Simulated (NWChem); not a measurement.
System: CH$_{6}$AlAsO; SMILES C[O][AlH][AsH2]

NWChem input:

```
start job
memory heap 200 mb stack 900 mb global 1100 mb
geometry units angstroms noautoz
  Al    -0.714411    -0.690380     0.007064
  As    -0.150513     1.682585    -0.126671
  H      0.922838     1.528109     0.958470
  H     -1.238932     2.023088     0.903043
  H     -2.199898    -1.264164    -0.010937
  O      0.589164    -1.795917     0.011473
  C      0.636885    -3.206340     0.007919
  H      1.180550    -3.557624    -0.878576
  H      1.172460    -3.563435     0.896980
  H     -0.362848    -3.665405     0.001770
end
basis spherical
  * library def2-svp
end
dft
  xc m06-l
  grid xfine
  iterations 150
  mulliken
end
task dft gradient
```

Output (shortened):

```
             Northwest Computational Chemistry Package (NWChem) 7.3.0
             --------------------------------------------------------

 C1  symmetry detected

                             Geometry "geometry" -> ""
                             -------------------------

 Output coordinates in angstroms (scale by  1.889725989 to convert to a.u.)

  No.       Tag          Charge          X              Y              Z
 ---- ---------------- ---------- -------------- -------------- --------------
    1 Al                  13.0000    -0.70575675    -0.67946214    -0.00453565
    2 As                  33.0000     0.13830944     1.61238266    -0.04729753
    3 H                    1.0000     1.14693581     1.30252128     1.06631594
    4 H                    1.0000    -0.93809361     2.05222083     0.95709681
    5 H                    1.0000    -2.24695376    -1.07194229    -0.08757095
    6 O                    8.0000     0.45743134    -1.93181442     0.00756825
    7 C                    6.0000     0.33865304    -3.33731116    -0.03774814
    8 H                    1.0000     0.86810993    -3.72692911    -0.91679235
    9 H                    1.0000     0.79663709    -3.77913356     0.85658428
   10 H                    1.0000    -0.70737817    -3.67397497    -0.08990885

 Effective nuclear repulsion energy (a.u.)     293.4750487508

                                 NWChem DFT Module
                                 -----------------

 Summary of "ao basis" -> "ao basis" (spherical)
 ------------------------------------------------------------------------------
       Tag                 Description            Shells   Functions and Types
 ---------------- ------------------------------  ------  ---------------------
 Al                         def2-svp                 8       18   4s3p1d
 As                         def2-svp                12       32   5s4p3d
 H                          def2-svp                 3        5   2s1p
 O                          def2-svp                 6       14   3s2p1d
 C                          def2-svp                 6       14   3s2p1d

            General Information
            -------------------
          SCF calculation type: DFT
          Wavefunction type:  closed shell.
          No. of atoms     :    10
          No. of electrons :    66
           Alpha electrons :    33
            Beta electrons :    33
          Charge           :     0
          Spin multiplicity:     1
          Use of symmetry is: off; symmetry adaption is: off
          Maximum number of iterations: 150
          AO basis - number of functions:   108
                     number of shells:    50
          Convergence on energy requested:  1.00D-06
          Convergence on density requested:  1.00D-05
          Convergence on gradient requested:  5.00D-04

              XC Information
              --------------
                        M06-L Method XC Functional
                         M06-L Exchange Functional  1.000
                       M06-L Correlation Potential  1.000

             Grid Information
             ----------------
          Grid used for XC integration:  xfine
          Radial quadrature: Mura-Knowles
          Angular quadrature: Lebedev.
          Tag              B.-S. Rad. Rad. Pts. Rad. Cut. Ang. Pts.
          ---              ---------- --------- --------- ---------
          Al                  1.25      125          11.0      1454
          As                  1.15      160          13.0      1454
          H                   0.35      100          15.0      1202
          O                   0.60      100          12.0      1454
          C                   0.70      100          14.0      1454
          Grid pruning is: on
          Number of quadrature shells:  1085
          Spatial weights used:  Erf1

      Superposition of Atomic Density Guess
      -------------------------------------

 Sum of atomic energies:       -2590.96268243

      Non-variational initial energy
      ------------------------------

 Total energy =   -2592.298090
 1-e energy   =   -4191.737204
 2-e energy   =    1305.964066
 HOMO         =      -0.274727
 LUMO         =       0.014688

     ---------------------------------------------
      Total Density - Mulliken Population Analysis
     ---------------------------------------------

    Atom       Charge   Shell Charges
 -----------   ------   -------------------------------------------------------
    1 Al  13    12.01   2.00  1.99  0.87  0.20  5.93  0.55  0.34  0.13
    2 As  33    33.30   2.00  2.00  2.00  1.28  0.51  6.00  5.98  1.52  1.97  8.17  1.78  0.10
    3 H    1     0.95   0.62  0.32  0.01
    4 H    1     0.95   0.62  0.32  0.01
    5 H    1     1.20   0.70  0.50  0.01
    6 O    8     8.94   1.99  1.11  0.68  3.11  2.04  0.01
    7 C    6     5.85   1.99  0.91  0.21  1.84  0.84  0.05
    8 H    1     0.93   0.69  0.21  0.02
    9 H    1     0.93   0.69  0.21  0.02
   10 H    1     0.93   0.69  0.22  0.02

[...]

                         DFT ENERGY GRADIENTS

    atom               coordinates                        gradient
                 x          y          z           x          y          z
   1 Al     -1.333687  -1.283997  -0.008571    0.000417  -0.000819  -0.000077
   2 As      0.261367   3.046961  -0.089379    0.000547   0.001895  -0.004016
   3 H       2.167394   2.461408   2.015045    0.001508  -0.000226   0.002082
   4 H      -1.772740   3.878135   1.808651   -0.001646   0.000821   0.002023
   5 H      -4.246127  -2.025677  -0.165485   -0.002468  -0.000378  -0.000109
   6 O       0.864420  -3.650600   0.014302    0.003788   0.008851   0.000484
   7 C       0.639961  -6.306604  -0.071334   -0.002797  -0.016829  -0.000592
   8 H       1.640490  -7.042875  -1.732486   -0.000895   0.002350   0.001483
   9 H       1.505426  -7.141527   1.618710   -0.000797   0.002398  -0.001436
  10 H      -1.336751  -6.942806  -0.169903    0.002343   0.001937   0.000159
```

Level: M06-L/def2-SVP. Coordinates come from a B3LYP/6-31G* (spherical d) optimisation.
